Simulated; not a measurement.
C2+, 4 electrons, occupied as [He] 2s1.75 3s0.25 (fractional occupations, a model configuration).

Calculated with a radial shooting solver on a logarithmic mesh with Libxc functionals: Dirac Kohn-Sham, PBE, spin-unpolarised, spherical densities, finite nucleus; Fermi nuclear charge, rms radius 2.4702 fm.

Energy parts (eV):
part                     energy
total                  -985.456
kinetic                 984.202
electron-nucleus      -2169.968
Hartree                 316.811
exchange-correlation   -116.501

Orbitals (lengths in bohr, moments of r in powers of bohr; r(max) is where P^2 peaks; r(90%) holds 90 % of the orbital's charge):
| orbital | occ. | eigenvalue (eV) | <1/r> | <r^2> | r(90%) | r(max) |
|---|---|---|---|---|---|---|
| 1s1/2 | 2 | -311.8386 | 5.656 | 0.09866 | 0.484 | 0.1739 |
| 2s1/2 | 1.75 | -42.2420 | 1.076 | 2.132 | 2.08 | 1.115 |
| 2p1/2 | 0 | -33.7373 | 0.9934 | 2.055 | 2.12 | 1.007 |
| 2p3/2 | 0 | -33.7213 | 0.9927 | 2.056 | 2.12 | 1.007 |
| 3s1/2 | 0.25 | -13.1126 | 0.3826 | 15.45 | 5.38 | 3.382 |

The highest occupied level is 3s1/2 at -13.113 eV. The configuration is held as typed, so some empty levels lie below it. Summed over all electrons, <r^2> = 7.791 bohr^2, which gives a Langevin (diamagnetic) susceptibility term of -6.17 x 10^-6 cm^3/mol. The electron density at the nucleus is 132.2 e/bohr^3. The density falls to 0.001 e/bohr^3 at r = 3.10 bohr.

Run on one thread of a shared host, so times are rough (Arm Neoverse V2): 0.04 s of CPU time, 0.04 s wall, 13 iterations on 2198 mesh points.
